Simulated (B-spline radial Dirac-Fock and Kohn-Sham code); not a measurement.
**Binding energies of Ds⁷⁵⁺**

System: Ds⁷⁵⁺ in the configuration [Ar] 3d10 4s2 4p5 (predicted ground configuration); nuclear rms radius 6.0522 fm (A = 282).

Method: Dirac-Fock (average of configuration) total-energy differences with a finite nucleus, the Breit interaction including its frequency dependence, and self-energy and vacuum-polarisation corrections. Computed with a radial atomic solver. The model has no electron correlation. Energies are counted from the vacuum level. Subshells whose hole state is unreliable or did not converge are left out.

All terms are in eV, carry their sign (relaxation lowers the binding energy) and add up to the binding energy; ⟨r⟩ is the mean radius of the orbital in the initial state.

```csv
subshell,−ε (Koopmans),relaxation,Gaunt,retardation,QED,binding energy,⟨r⟩ (bohr)
K,188436.4,-77.31,-1023.03,99.44,-494.74,186940.7,0.010
L1,42272.8,-28.38,-142.48,12.38,-93.57,42020.7,0.042
L2,41231.0,-35.44,-230.83,16.51,-18.28,40962.9,0.033
M1,14916.4,-6.25,-34.08,3.48,-21.87,14857.7,0.109
M2,14440.8,-7.54,-52.37,3.24,-4.94,14379.2,0.101
M4,11270.6,-7.07,-22.63,2.37,1.07,11244.4,0.104
M5,10835.0,-6.15,-16.48,2.61,0.12,10815.1,0.110
N1,7180.4,-0.81,-11.98,1.39,-7.40,7161.6,0.219
"N2,3",6383.7,-0.76,-12.57,2.44,-1.61,6371.2,0.244
```

For the deepest level, K (1s), the Breit terms make up -0.494 % of the binding energy, QED -0.265 % and orbital relaxation -0.041 %.

Going to the tabulated ground configuration of the next ion removes an electron from N2,3 (4p), computed at 6371.2 eV. NIST lists 6080 ± 100 eV as the ionisation energy of this species (theoretical), -291.20 eV from the computed value. Where a p, d or f shell is open in either ion the computed value averages over both j values and all terms, while the table refers to the lowest levels; that difference holds spin-orbit splitting (largest in heavy or highly charged ions), term energies where several electrons share open shells, and correlation, and it can reach 10 % or more.
